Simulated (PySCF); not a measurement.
Species: C₆H₁₁OPSi.
Atom-mapped SMILES: `[CH2:1]=[CH:2][C:3](=[CH2:4])[Si@@:5]1([PH2:6])[CH2:7][CH2:8][O:9]1`

NICS is the negative of the GIAO shielding at a point without a nucleus: at the ring centre (0) and 1 Å above and below it (1); zz is the component along the ring normal. Level: GIAO PBE0/pcSseg-1 (PySCF, non-relativistic, gas phase) on the GFN2-xTB geometry, one conformer.

Ring bond lengths (Å), with Mayer bond orders in brackets: Si5–C7 1.915 (0.91), C7–C8 1.525 (1.01), C8–O9 1.426 (0.88), O9–Si5 1.668 (1.01).

Problem. Give the NICS values of each ring in ppm.

Solution. 
```csv
ring,type,NICS(0),"NICS(1), two faces","NICS(1)zz, two faces",rms pucker (Å),"centre to ring atoms, mean (Å)"
Si5–C7–C8–O9,4-membered ring with O and Si; formal bonds all single,-1.4,0.0 / 0.2,3.2 / 2.8,0.01,1.15
```

Problem. What do they say, and how far can they be read as aromaticity?

Solution. 
- Si5–C7–C8–O9: mean NICS(1)zz 3.0 ppm, deshielded. Si5, C7, C8 have four or more neighbours, and the NICS criterion for π rings isn't applied.

Problem. Give the inner angles of the rings and the Hirshfeld charges of the ring atoms.

Solution. 
- Si5–C7–C8–O9: Si5 78.8° (+0.391 e), C7 83.6° (-0.177 e), C8 101.2° (0.000 e), O9 96.4° (-0.258 e); sum 360.0° against 360° for a flat convex ring.

The values belong to the conformer `[CH2:1]=[CH:2][C:3](=[CH2:4])[Si@@:5]1([PH2:6])[CH2:7][CH2:8][O:9]1`: C1–C2–C3–C4 176°, C2–C3–Si5–P6 -55°, H–P6–Si5–C3 -3°, H–P6–Si5–C3 -96°.

The PBE0/pcSseg-1 NMR shielding run behind this (20 atoms in its input) took 82 s on one thread of Intel Xeon Platinum 8259CL, with a peak memory of 1.1 GiB. The host was shared, so the time is rough.
